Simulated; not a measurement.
All-electron atom: Mg+ in [Ne] 6d1 (not the ground configuration). Calculated with a radial shooting solver on a logarithmic mesh with Libxc functionals: non-relativistic Kohn-Sham, SCAN, spin-polarised, spherical densities, point nucleus; open shells are filled with parallel spins first; meta-GGA in the generalised Kohn-Sham scheme.

Normalised radial functions P(r) = r R(r), r in bohr:

r,2s up,2p up
0.007808,0.1449,0.0031
0.01067,0.1911,0.0057
0.01446,0.2472,0.0102
0.01975,0.3161,0.0185
0.02698,0.3938,0.0331
0.03686,0.4730,0.0584
0.05036,0.5381,0.1008
0.0688,0.5630,0.1695
0.09399,0.5112,0.2750
0.1274,0.3485,0.4215
0.174,0.0418,0.6166
0.2377,-0.3866,0.8385
0.3248,-0.8427,1.0406
0.4437,-1.1706,1.1525
0.6062,-1.2238,1.1090
0.8281,-0.9873,0.9027
1.122,-0.6112,0.6071
1.533,-0.2660,0.3126
2.095,-0.0741,0.1141
2.862,-0.0115,0.0264
3.91,-0.0008,0.0033
5.341,0.0000,0.0002
7.297,0.0000,0.0000
9.889,0.0000,0.0000
13.51,0.0000,0.0000
18.46,0.0000,0.0000
25.21,0.0000,0.0000
34.45,0.0000,0.0000
47.06,0.0000,0.0000
64.29,0.0000,0.0000

2s up: eigenvalue -101.14 eV, 1 radial node at r = 0.180 bohr, <r> = 0.694 bohr, 90 % of the charge inside 1.10 bohr. 2p up: eigenvalue -66.487 eV, 0 radial nodes, <r> = 0.682 bohr, 90 % of the charge inside 1.16 bohr.

Timing: the calculation behind this took 0.15 s on one thread (processor not recorded).
